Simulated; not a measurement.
`CC(C)(C)[O][In]([F])[Cl]` + H₂Se → `[F][In]([Cl])[SeH]` + `CC(C)(C)O`  (ligand exchange at the In–O bond)

Computed with an electronic-structure code on PBE0-D4/def2-TZVP structures; ΔE is electronic, products minus reactants. CBS: MP2 limit from def2 TZ/QZ plus the TZ coupled-cluster correction, frozen cores. DFT in def2-TZVPP. Elements past krypton have def2 core potentials. For In, Se outer-core shells are correlated without core-valence functions, which leaves a few kJ/mol of doubt a bond. Scalar relativity is left out up to krypton. Each species was taken in one conformer, which may not be the lowest.

`CC(C)(C)[O][In]([F])[Cl]`:

```xyz
17

C     0.016   -0.337   -1.433
C    -0.351   -0.243    0.041
C    -0.820    1.163    0.389
C    -1.424   -1.264    0.389
O     0.772   -0.597    0.848
In    2.458    0.392    0.799
F     3.830   -0.272    1.986
Cl    3.066    2.227   -0.454
H     0.394   -1.335   -1.664
H    -0.847   -0.139   -2.072
H     0.786    0.400   -1.692
H    -1.040    1.233    1.456
H    -1.721    1.431   -0.167
H    -0.052    1.904    0.138
H    -1.070   -2.272    0.165
H    -2.336   -1.079   -0.183
H    -1.661   -1.213    1.453
```

H₂Se:

```xyz
3

Se    0.039    0.525   -0.437
H     0.121   -0.933   -0.575
H    -0.159    0.407    1.012
```

`[F][In]([Cl])[SeH]`:

```xyz
5

F     0.280   -1.759    0.997
In   -0.510   -0.158    0.241
Cl   -2.745    0.105    0.713
Se    0.915    1.354   -1.088
H     2.061    0.459   -0.864
```

`CC(C)(C)O`:

Cartesian coordinates in Å:
```
C 0.803 -1.196 -0.002
C 0.138 0.169 0.106
C 0.087 0.852 -1.248
C -1.260 0.042 0.698
O 0.930 1.026 0.926
H 1.816 -1.092 -0.396
H 0.864 -1.675 0.980
H 0.239 -1.861 -0.661
H 1.096 0.968 -1.649
H -0.360 1.843 -1.155
H -0.504 0.266 -1.955
H -1.903 -0.575 0.066
H -1.716 1.028 0.802
H -1.220 -0.424 1.687
H 0.991 0.630 1.800
```

```csv
level,ΔE (kcal/mol)
PBE-D4,-21.2
LC-ωPBE,-22.2
```

**Question.** What does CCSD(T)/CBS give? (Best estimate.)

**Answer.** Computed: -20.0 kcal/mol. The listed levels differ from it by -1.2, -2.2 kcal/mol.

Largest T1 diagnostic among the species: 0.015.

From BLYP to BHLYP (50 % exact exchange), in def2-TZVPP and without D4, ΔE moves by −2.8 kcal/mol. The D4 term adds +2.5 kcal/mol with B3LYP and +1.5 kcal/mol with PBE0; it sums over pairs of atoms, weighted by their polarisabilities, and B3LYP, whose exchange is more repulsive, gets the larger term. At CCSD(T), def2-SVP lies +2.1 kcal/mol from the extrapolated value and def2-TZVPP +0.3 kcal/mol.

B3LYP here is the variant with VWN-RPA as its local correlation; programs differ in this.

CCSD(T)/CBS has its own doubt, a few kJ/mol and more with outer-core shells, so smaller differences from it don't rank the levels.

Wall-clock times of runs on species here (3 to 17 atoms): PBE0-D4/def2-TZVPP single point (4 runs), 0.56 to 6 s each on 2 to 4 threads, plus one NVIDIA H100 GPU for one of the runs; CCSD(T)/def2-SVP single point (4 runs), 0.51 to 12 s each on 2 to 4 threads, plus one NVIDIA H100 GPU for one of the runs; PBE0-D4/def2-TZVP relaxation (4 runs), 3.7 to 55 s each on 2 to 4 threads, plus one NVIDIA H100 GPU for one of the runs; CCSD(T)/def2-TZVPP single point (4 runs), 1.4 s to 17 min each on 2 to 4 threads, plus one NVIDIA H100 GPU for one of the runs. They ran on AMD EPYC 7R13 or Arm Neoverse V1 (where recorded). Some hosts and some GPUs were shared, so the times are rough. The program was a development build.
